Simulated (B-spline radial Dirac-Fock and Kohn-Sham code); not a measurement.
Calculated with a radial B-spline solver, using ΔSCF Dirac-Fock with Breit, self-energy and vacuum polarisation, finite nucleus, configuration average. Correlation and solid-state effects are left out.

Q: An atom or ion in its tabulated ground configuration has these computed binding energies (the last is its least bound level). Which is it?

```csv
level,binding energy (eV)
K,45580.9
L1,9081.7
L3,8167.2
M1,3269.1
M2,3105.9
M3,2985.2
"M4,5",2741.0
```

A: Nd³⁸⁺: Z = 60 with 22 electrons, [Ar] 3d4. The hydrogen-like estimate √(E/Ry) = 57.9 for the K level lies 2.1 below Z (screening lowers it, relativity raises it); the outermost level, at 2741.0 eV, fixes the charge.

Q: Identify the element and charge state from the binding energies below (tabulated ground configuration; the least bound level is included).

```tsv
level	binding energy (eV)
1s	110110.4
2s	25204.8
2p1/2	24511.5
3s	9978.2
3p	9161.3
```

A: Ra⁷¹⁺: Z = 88 with 17 electrons, [Ne] 3s2 3p5. The hydrogen-like estimate √(E/Ry) = 90.0 for the K level lies 2.0 above Z (screening lowers it, relativity raises it); the outermost level, at 9161.3 eV, fixes the charge.

Q: An atom or ion in its tabulated ground configuration has these computed binding energies (the last is its least bound level). Which is it?

```
level  binding energy (eV)
   2s              36917.3
3p1/2              10224.8
3p3/2               8000.3
4p3/2               2946.5
4d5/2               2471.9
   5s               1708.3
   5d               1207.9
```

A: Mt³⁵⁺: Z = 109 with 74 electrons, [Xe] 4f14 5d6.
